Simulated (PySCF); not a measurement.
Compound: cyclo-(F2GeCH2)2, C2H4F4Ge2.
Bonds: Ge1–F2, Ge1–F3, Ge1–C4, Ge1–C8, C4–Ge5, Ge5–F6, Ge5–F7, Ge5–C8. Hydrogens: H9, H10 on C4; H11, H12 on C8.

Definitions: NICS(0) = −σiso at the ring centroid; NICS(1) = −σiso and NICS(1)zz = −σzz at ±1 Å along the ring normal z. Level: GIAO B3LYP/pcSseg-1 (pcSseg-2 on Ge) (PySCF, non-relativistic, gas phase) on the PBE0-D3(BJ)/def2-SVP geometry, one conformer. Spin–orbit coupling is left out although an atom past zinc is present.

Ring bond lengths (Å): Ge1–C4 1.961, C4–Ge5 1.961, Ge5–C8 1.961, C8–Ge1 1.962.

Task: Give the NICS values of each ring in ppm.

Result: 
```json
{"ring": "Ge1–C4–Ge5–C8", "type": "4-membered ring with 2 Ge", "NICS(0)": "-0.4", "NICS(1), two faces": "-1.3 / -1.3", "NICS(1)zz, two faces": "4.2 / 4.2", "rms pucker (Å)": "0.00", "centre to ring atoms, mean (Å)": "1.39"}
```

Task: What can be read from them?

Result: 
- Ge1–C4–Ge5–C8: mean NICS(1)zz 4.2 ppm, deshielded. Ge1, C4, Ge5, C8 have four or more neighbours; no verdict on aromaticity is drawn.

Task: How do the values depend on the level or the medium?

Result: 
```csv
level,"NICS(0), Ge1–C4–Ge5–C8","mean NICS(1)zz, Ge1–C4–Ge5–C8"
"B3LYP/pcSseg-1 (pcSseg-2 on Ge), gas",-0.4,4.2
"PBE/pcSseg-1 (pcSseg-2 on Ge), gas",-0.6,4.5
"PBE0/pcSseg-1 (pcSseg-2 on Ge), gas",-0.5,4.2
```

The geometry is the same throughout.

Wall-clock times with 12 atoms in the input: B3LYP/pcSseg-1 Ge:pcSseg-2 NMR shielding, 2.1 min; PBE/pcSseg-1 Ge:pcSseg-2 NMR shielding, 2.7 min; PBE0/pcSseg-1 Ge:pcSseg-2 NMR shielding, 2.8 min. They ran on one thread of Intel Xeon at 2.5 GHz. Each time covers all that its run computed. The hosts were shared, so the times are rough.
